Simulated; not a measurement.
Q: Neutral copernicium, configuration [Rn] 5f14 6d10 7s2 (a chosen configuration; the ground configuration is not known). Calculated with a radial shooting solver on a logarithmic mesh with Libxc functionals: scalar-relativistic Kohn-Sham, PBEsol, spin-polarised, spherical densities, finite nucleus; Fermi nuclear charge, rms radius 6.07 fm (estimated from 0.836 A^(1/3) + 0.57 fm); hard spherical wall at 3.5 bohr. Some entries of the table are withheld. Estimate them.

orbital,occ.,eigenvalue (eV),<1/r> (bohr^-1)
1s,2,-192076.5,187.0
2s,2,-39086.48,44.16
2p,6,-29373.71,31.37
3s,2,-10460.64,15.73
3p,6,-7869.588,12.28
3d,10,-6293.946,11.04
4s,2,-2973.294,6.874
4p,6,-2134.958,(1)
4d,10,-1535.685,4.989
4f,14,-979.0811,4.628
5s,2,-758.6996,3.257
5p,6,-479.6232,2.659
5d,10,-261.6956,2.268
6s,2,-126.1473,1.474
5f,14,-62.6604,1.825
6p,6,-52.2325,1.120
6d,10,(2),0.7758
7s,2,0.7960,0.6224
7p,0,19.5477,(3)
6f,0,35.0259,0.5443
7d,0,46.0345,0.6497

A: 
(1) 4p <1/r> (bohr^-1): 5.580
(2) 6d eigenvalue (eV): 0.3202
(3) 7p <1/r> (bohr^-1): 0.5820

Timing: the calculation behind this needed 0.36 s (wall time) on one thread (processor not recorded).
